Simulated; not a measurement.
Dispersion coefficients C6 (hartree bohr^6) between ground-configuration atoms and ions, from the Casimir-Polder integral (3/pi) of alpha_A(iw) alpha_B(iw). Calculated with a radial shooting solver on a logarithmic mesh with Libxc functionals: scalar-relativistic Kohn-Sham, LDA (Slater exchange, Perdew-Wang correlation), spin-polarised, spherical densities, finite nucleus; open shells are filled with parallel spins first; Fermi nuclear charge, rms radius of each element as measured or else 0.836 A^(1/3) + 0.57 fm. Response by self-consistent Sternheimer equations with the Hartree and adiabatic LDA kernel, the relativistic mass of each level held fixed and spin-orbit coupling left out.

C6       Si    Si+    Si2+    Si3+     Si4+     Si5+     Si6+
Si    343.2
Si+   181.9  98.51
Si2+  111.8  60.90   37.71
Si3+  63.03  34.17   21.15   11.89
Si4+  2.932  1.795   1.171  0.6764   0.1279
Si5+  2.407  1.469  0.9565  0.5520   0.1021  0.08161
Si6+  2.140  1.297  0.8416  0.4836  0.08385  0.06708  0.05531

Static polarisabilities (bohr^3): Si ([Ne] 3s2 3p2) 41.93, Si+ ([Ne] 3s2 3p1) 18.82, Si2+ ([Ne] 3s2) 11.21, Si3+ ([Ne] 3s1) 6.556, Si4+ ([Ne]) 0.1713, Si5+ ([He] 2s2 2p5) 0.1429, Si6+ ([He] 2s2 2p4) 0.1305. The combination rule 2 Ca Cb / ((alpha_b/alpha_a) Ca + (alpha_a/alpha_b) Cb) gives 21.16 for Si2+-Si3+, against 21.15 from the integral.

Time and hardware: 7 timed runs behind this needed 0.25 to 2.8 s of wall time each (median 0.29 s), on one thread (processor not recorded).
